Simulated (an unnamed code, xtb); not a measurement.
One start relaxed at several levels (xtb for GFN2-xTB, else the unnamed code in def2-TZVPD; the unnamed code runs restricted): H3O2Si2 (charge -1), drawn as O1[SiH-]O[SiH2]1.

```xyz
7

Si     0.5929     0.8348    -1.0945
O      0.6567     0.9051     0.6197
Si    -0.0936    -0.6369     0.6602
O     -0.1582    -0.7085    -1.0523
H     -0.3648     1.8342    -1.5921
H     -1.4398    -0.5668     1.2488
H      0.8067    -1.6616     1.2102
```
Charge -1, spin multiplicity 1.

Bonds are judged by distance (1.2 times the sum of covalent radii, 1.32 for bridging hydrogen, 1.5 where pieces are held stiffly; atoms across a flat four-ring of two O, N, S or halogen bridges, and doubly bridged s-block atoms, are not joined).

```
level        first stationary point  lowering from it (kcal/mol)  final structure  point group  O–Si bonds (Å)  Si–H bonds (Å)  lowest mode (cm⁻¹)  rough cost (core-s, shared machine)
-----------  ----------------------  ---------------------------  ---------------  -----------  --------------  --------------  ------------------  -----------------------------------
GFN2-xTB                    minimum                          0.0       same bonds           Cs  1.609 to 1.835  1.477 to 1.500                 105                                    -
PBE0-D3(BJ)                 minimum                          0.0       same bonds           Cs             ___             ___                 ___                                  200
```

Question: Estimate the withheld PBE0-D3(BJ) entries.

Answer: 
- PBE0-D3(BJ), O–Si bonds (Å): 1.631 to 1.810
- PBE0-D3(BJ), Si–H bonds (Å): 1.505 to 1.570
- PBE0-D3(BJ), lowest mode (cm⁻¹): 164
